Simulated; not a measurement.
Reactions of Al$_{2}$ClFH$_{4}$Si (`F[SiH]([AlH2])[AlH][Cl]`).

Calculated with an electronic-structure code (gas phase, PBE0-D4/def2-TZVP geometries, no zero-point term in ΔE). CCSD(T)/CBS adds triple-zeta CCSD(T) − MP2 to the extrapolated MP2 energy (def2 sets, frozen cores). This one scheme is used for every species. Double bonds are as drawn, so ΔE can hold a change between cis and trans. DFT in def2-TZVPP. B3LYP here is the variant with VWN-RPA as its local correlation; programs differ in this. For Ge outer-core shells are correlated without core-valence functions, which leaves a few kJ/mol of doubt a bond. Scalar relativity is left out up to krypton. Each species was taken in one conformer, which may not be the lowest. Close contacts that the SMILES don't draw, and that count in the energies: Cl···Al 2.51 Å in `F[SiH]([AlH2])[AlH][Cl]`.

| reaction | PBE-D4 (eV) | ωB97X-V (eV) | B3LYP-D4 (eV) | r2SCAN-D4 (eV) |
| --- | --- | --- | --- | --- |
| `F[SiH]([AlH2])[AlH][Cl]` + `N[SiH2][GeH3]` → `[AlH2][NH][SiH2][GeH3]` + `F[SiH2][AlH][Cl]` | -0.62 | -0.89 | -0.93 | -0.82 |
| `F[SiH]([AlH2])[AlH][Cl]` + `NCN` → `NC[NH][AlH2]` + `F[SiH2][AlH][Cl]` | -0.53 | -0.79 | -0.84 | -0.72 |
| `F[SiH]([AlH2])[AlH][Cl]` + `CCN` → `CC[NH][AlH2]` + `F[SiH2][AlH][Cl]` | -0.54 | -0.80 | -0.85 | -0.72 |
| `F[SiH]([AlH2])[AlH][Cl]` + `CNBO` → `OB[SiH](F)[AlH2]` + `C[NH][AlH][Cl]` | 0.89 | 0.70 | 0.69 | 0.79 |
| `F[SiH]([AlH2])[AlH][Cl]` + `[SiH3]S` → `[AlH2][S][SiH3]` + `F[SiH2][AlH][Cl]` | -0.84 | -1.07 | -1.07 | -1.02 |
| `F[SiH]([AlH2])[AlH][Cl]` + H₂O → `[OH][AlH][Cl]` + `F[SiH2][AlH2]` | -0.92 | -1.26 | -1.27 | -1.18 |
| `F[SiH]([AlH2])[AlH][Cl]` + `C/C=C/N` → `C/C=C\[NH][AlH2]` + `F[SiH2][AlH][Cl]` | -0.58 | -0.84 | -0.90 | -0.77 |

Problem. Give the CCSD(T)/CBS values in the same order. (Estimate.)

Solution. Computed: -0.92, -0.81, -0.81, 0.70, -1.10, -1.22, -0.87 eV.

Largest T1 diagnostic: 0.014, for `OB[SiH](F)[AlH2]`.

Wall-clock times of runs on species here (3 to 13 atoms): PBE-D4/def2-TZVPP single point (18 runs), 0.25 to 5.5 s each; PBE0-D4/def2-TZVPP single point (18 runs), 0.2 to 6.5 s each; B3LYP-D4/def2-TZVPP single point (18 runs), 0.25 to 9.5 s each; wB97X-V/def2-TZVPP single point (18 runs), 0.5 to 18 s each; CCSD(T)/def2-TZVPP single point (18 runs), 0.3 s to 10 min each; PBE0-D4/def2-TZVP vibrational analysis (17 runs), 0.8 s to 4.2 min each. They ran on 2 to 4 threads of various AMD EPYC, Arm Neoverse and Intel Xeon processors (where recorded). Some hosts were shared, and the program was a development build.
